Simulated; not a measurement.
Coupled-cluster run, CH6FNOSi2 (`O[Si@@]1([SiH3])N[C@H]1F`).

```yaml
crystal:
  periodic: [false, false, false]
  atoms:
    - {symbol: O, position_ang: [-1.037743, -1.697127, 0.577139]}
    - {symbol: Si, position_ang: [-0.264882, -0.321700, 0.146537]}
    - {symbol: Si, position_ang: [1.641153, -0.914148, -1.048875]}
    - {symbol: N, position_ang: [-1.147945, 1.065583, -0.239225]}
    - {symbol: C, position_ang: [-0.547622, 1.281549, 1.031925]}
    - {symbol: F, position_ang: [-1.451072, 1.321316, 2.095544]}
    - {symbol: H, position_ang: [-1.841506, -1.590466, 1.093932]}
    - {symbol: H, position_ang: [1.259968, -1.486317, -2.367058]}
    - {symbol: H, position_ang: [2.444313, -1.910180, -0.295159]}
    - {symbol: H, position_ang: [2.446553, 0.316034, -1.264006]}
    - {symbol: H, position_ang: [-1.553109, 1.753378, -0.851334]}
    - {symbol: H, position_ang: [0.128793, 2.126980, 1.154676]}
basis:
  gaussian: {orbitals: def2-TZVPP}
correlation: {method: ccsd_t}
```

```sh
$ dft run in.yaml --threads 2 --pin off --events-out ev --progress --plain --max-ram 22528MiB --backend cuda --devices 0, --max-vram 18GiB
```

Log, shortened:

```
Functional definition: HF
1753 factors; integrals over basis functions are off by at most 1.0e-3 eV
mean field evaluation 1: about -23073.2666 eV, gradient 4.9e1 eV
mean field evaluation 2: about -23073.6149 eV, gradient 4.9e1 eV
mean field evaluation 4: about -23078.6928 eV, gradient 4.4e0 eV
mean field evaluation 8: about -23078.7915 eV, gradient 3.8e-1 eV
mean field evaluation 16: about -23078.7921 eV, gradient 1.3e-6 eV
mean field -23078.79214732 eV, -848.1299680467 hartree, gradient 1.3e-6 eV, S^2 0.000000; 0 other end points of the search recorded, 0 dependent functions left out
14 core orbitals not correlated: weight in the atoms' cores, before any rotation towards them, 1.000 or more for the frozen orbitals, at most 0.000 for the correlated occupied ones
reference -23078.79214732 eV, -848.1299680467 hartree; 18, 18 occupied and 260, 260 virtual orbitals, 1753 factors
second order -29.88911857 eV of doubles, -0.00000000 eV of singles
cycle   1  -30.10047636 eV  change   -2.1e-1 eV  update   1.2e-1
cycle   2  -30.83900917 eV  change   -7.4e-1 eV  update   3.7e-2
cycle   3  -31.01272965 eV  change   -1.7e-1 eV  update   2.0e-2
cycle   4  -30.99313020 eV  change    2.0e-2 eV  update   5.1e-3
cycle   5  -30.98925026 eV  change    3.9e-3 eV  update   2.6e-3
cycle   6  -30.99081405 eV  change   -1.6e-3 eV  update   8.7e-4
cycle   7  -30.99045825 eV  change    3.6e-4 eV  update   3.4e-4
cycle   8  -30.99019222 eV  change    2.7e-4 eV  update   1.2e-4
cycle   9  -30.99021998 eV  change   -2.8e-5 eV  update   5.2e-5
cycle  10  -30.99027292 eV  change   -5.3e-5 eV  update   2.0e-5
cycle  11  -30.99023941 eV  change    3.4e-5 eV  update   8.5e-6
perturbative correction -1.19735791 eV, -0.0440020916 hartree
Total energy: -23110.97974464 eV, -849.3128404308 hartree
```

It took 9.5 s on 2 threads of an AMD EPYC 7R13 on a shared host and a share of an NVIDIA H100 80 GB, with 0.88 GiB of host memory at the peak.

Correlation energy per correlated electron: -0.894 eV. T1 diagnostic: 0.0136.
